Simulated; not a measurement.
Breaking the N5–H6 bond in BH6N (SMILES B.N) (multiplicity 1 held, fragments rigid). Energies count from the point at 1.016 Å.
Geometry at that point (charge 0, multiplicity 1):
```xyz
8

B      0.2411     0.7165     0.5414
H      1.0605     0.2665     1.3068
H      0.6902     1.5428    -0.2170
H     -0.7851     1.0601     1.0786
N     -0.1889    -0.5612    -0.4241
H     -0.5824    -1.3176     0.1283
H      0.6167    -0.9253    -0.9248
H     -0.8834    -0.2803    -1.1103
```

Restricted levels (R-, RO-) in cc, def2 and unpolarised 6-31G sets keep to the state of the molecule at rest. Active spaces are followed from a long bond inwards. Levels need not reach the same state.

Correlated levels freeze the cores.

The values were computed with an electronic-structure code. Each number belongs to the level named beside it.

Energies in kJ/mol.

| R (Å) | R-MP2/cc-pVDZ | R-CCSD(T)/cc-pVDZ | SC-NEVPT2 on CASSCF(2,2)/cc-pVDZ | FIC-MRCISD+Q on CASSCF(2,2)/cc-pVDZ |
|---|---|---|---|---|
| 0.813 | 153 | 154 | 157 | 154 |
| 0.914 | 32 | 33 | 34 | 32 |
| 1.016 | 0 | 0 | 0 | 0 |
| 1.118 | 16 | 15 | 14 | 15 |
| 1.219 | 57 | 54 | 52 | 55 |
| 1.372 | 137 | 131 | 128 | 132 |
| 1.524 | 222 | 210 | 207 | 211 |
| 1.778 | 348 | 322 | 322 | 322 |
| 2.032 | 445 | 398 | 401 | 398 |
| 2.337 | 525 | 446 | 455 | 448 |
| 2.743 | 577 | 461 | 484 | 474 |
| 3.251 | 581 | 451 | 493 | 483 |

Doubts at one or more of the structures used: a restricted determinant that unrestricted orbitals would lower (R-MP2/cc-pVDZ, R-CCSD(T)/cc-pVDZ); other coupled-cluster roots lie near (R-CCSD(T)/cc-pVDZ).
